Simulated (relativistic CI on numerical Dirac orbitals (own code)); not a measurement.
**Md99+: computed level list**

Calculated at this level of theory: Dirac-Coulomb-Breit CI, KLI orbitals optimised for each configuration, model QED, unscaled Slater integrals (own radial code, finite nucleus).

CI space: 1s2, 1s 2s, 1s 2p, 1s 3s, 1s 3p, 1s 3d, 1s 4s, 1s 4p, 1s 4d, 1s 4f, 1s 5s, 1s 5p, 1s 5d, 1s 5f, 1s 5g, 1s 6s, 1s 6p, 1s 6d, 2s2. Levels of other configurations are missing.

```csv
No.,Configuration,Term,J,E (eV),%,Next component (%),Lifetime (s)
1,1s2,1S,0,0,100,,
2,1s 2s,3S,1,119690,100,,2.83e-15
3,1s 2p,3P°,1,119828,67,33 1P°,2.24e-17
4,1s 2p,3P°,0,120000,100,,
5,1s 2s,1S,0,120027,100,,
6,1s 2p,3P°,2,126811,100,,1.39e-15
7,1s 2p,1P°,1,126882,67,33 3P°,1.41e-17
8,1s 3s,3S,1,144101,100,,5.43e-16
9,1s 3p,3P°,1,144133,67,33 1P°,7.72e-17
10,1s 3p,3P°,0,144176,100,,2.80e-16
11,1s 3s,1S,0,144189,100,,6.04e-16
12,1s 3p,3P°,2,146217,100,,6.01e-16
13,1s 3d,3D,2,146223,60,40 1D,1.21e-16
14,1s 3d,3D,1,146234,100,,1.28e-16
15,1s 3p,1P°,1,146239,67,33 3P°,4.47e-17
16,1s 3d,3D,3,146718,100,,1.55e-16
17,1s 3d,1D,2,146725,60,40 3D,1.47e-16
18,1s 4s,3S,1,152302,100,,8.73e-16
19,1s 4p,3P°,1,152314,67,33 1P°,1.84e-16
20,1s 4p,3P°,0,152331,100,,4.98e-16
21,1s 4s,1S,0,152337,100,,9.38e-16
22,1s 4p,3P°,2,153179,100,,9.62e-16
23,1s 4d,3D,2,153182,60,40 1D,2.72e-16
24,1s 4d,3D,1,153187,100,,2.89e-16
25,1s 4p,1P°,1,153189,67,33 3P°,1.03e-16
26,1s 4f,3F°,3,153393,57,43 1F°,6.53e-16
27,1s 4d,3D,3,153393,100,,3.58e-16
28,1s 4f,3F°,2,153395,100,,6.54e-16
29,1s 4d,1D,2,153396,60,40 3D,3.30e-16
30,1s 4f,3F°,4,153492,100,,6.99e-16
31,1s 4f,1F°,3,153493,57,43 3F°,6.99e-16
32,1s 5s,3S,1,155964,100,,1.46e-15
33,1s 5p,3P°,1,155970,67,33 1P°,3.60e-16
34,1s 5p,3P°,0,155978,100,,8.68e-16
35,1s 5s,1S,0,155981,100,,1.54e-15
36,1s 5p,3P°,2,156406,100,,1.59e-15
37,1s 5d,3D,2,156407,60,40 1D,5.16e-16
38,1s 5d,3D,1,156410,100,,5.49e-16
39,1s 5p,1P°,1,156411,67,33 3P°,1.99e-16
40,1s 5f,3F°,3,156515,57,43 1F°,1.24e-15
41,1s 5d,3D,3,156515,100,,6.85e-16
42,1s 5f,3F°,2,156516,100,,1.24e-15
43,1s 5d,1D,2,156517,60,40 3D,6.27e-16
44,1s 5g,3G,4,156566,55,45 1G,2.22e-15
45,1s 5f,3F°,4,156566,100,,1.33e-15
46,1s 5g,3G,3,156567,100,,2.23e-15
47,1s 5f,1F°,3,156567,57,43 3F°,1.33e-15
48,1s 5g,3G,5,156596,100,,2.29e-15
49,1s 5g,1G,4,156597,55,45 3G,2.29e-15
50,1s 6s,3S,1,157901,100,,2.34e-15
51,1s 6p,3P°,1,157904,67,33 1P°,6.24e-16
52,1s 6p,3P°,0,157908,100,,1.41e-15
53,1s 6s,1S,0,157910,100,,2.44e-15
54,1s 6p,3P°,2,158153,100,,2.51e-15
55,1s 6d,3D,2,158154,60,40 1D,8.80e-16
56,1s 6d,3D,1,158155,100,,9.41e-16
57,1s 6p,1P°,1,158156,67,33 3P°,3.42e-16
58,1s 6d,3D,3,158216,100,,1.17e-15
59,1s 6d,1D,2,158217,60,40 3D,1.07e-15
```

Energies count from the lowest computed level; ° marks odd parity; lifetimes are radiative, by E1, M1, E2, M2 decay to levels of this space only; some are left blank where a channel outside the calculation adds to the decay or the decay crosses a small, uncertain gap.

The mean weight of the leading LS term, summed over parents, in these 59 levels is 85 %, and that of the leading jj configuration (from the same eigenvectors) 100 %, so jj coupling describes them better and the LS labels are nominal.

At this charge energies of transitions that change n are usually good to better than 1 %, and those within a shell (Δn = 0) to a few per cent.

LS names give the leading component of a level, which can be under half, so a name can repeat, a term be missing and a line seem to break the LS rules.

Cost: a run of the calculation behind this took 2.6 s (wall time) on one thread (processor not recorded).
